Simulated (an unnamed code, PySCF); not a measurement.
Pulling on the H–H spacing in H6 ring (multiplicity 1 held). Energies count from the point at 0.900 Å.
Geometry at that point (charge 0, multiplicity 1):
```xyz
6

H      0.90000     0.00000     0.00000
H      0.45000     0.77942     0.00000
H     -0.45000     0.77942     0.00000
H     -0.90000     0.00000     0.00000
H     -0.45000    -0.77942     0.00000
H      0.45000    -0.77942     0.00000
```

Restricted levels (R-, RO-) in cc, def2 and unpolarised 6-31G sets keep to the state of the molecule at rest. Unrestricted levels (U-) break spin symmetry where that is lower. Levels need not reach the same state.

Rows in 6-31G* carry no dispersion term and start afresh at each structure (6-31G* with six Cartesian d functions).

Programs: unnamed code (Gaussian basis) for Hartree–Fock, density functionals and correlated methods; PySCF for 6-31G* rows. Values without a source in brackets are computed.

Task: One of these levels gives 10.177 eV for the energy at R = 3.600 Å. Which?
A. U-MP2/cc-pVTZ
B. R-B3LYP/6-31G*
C. R-CCSDT/cc-pVTZ
D. R-PBE/cc-pVTZ

Result: A, U-MP2/cc-pVTZ. The others give 16.643 (R-PBE/cc-pVTZ), 18.111 (R-B3LYP/6-31G*), -3.062 (R-CCSDT/cc-pVTZ). The negative R-CCSDT value is a failure of the method, not the true energy of the stretched ring: coupled cluster on a closed-shell reference turns over as the bonds break and here falls far below six separate H atoms, while the two restricted density functionals end too high.

Doubts at one or more of the structures used: a restricted determinant that unrestricted orbitals would lower (R-PBE/cc-pVTZ, R-B3LYP/6-31G*, R-CCSDT/cc-pVTZ); a spin-contaminated determinant (U-MP2/cc-pVTZ); other coupled-cluster roots lie near (R-CCSDT/cc-pVTZ); T1 above 0.05 (R-CCSDT/cc-pVTZ).

The unnamed code is a program for electronic structure.
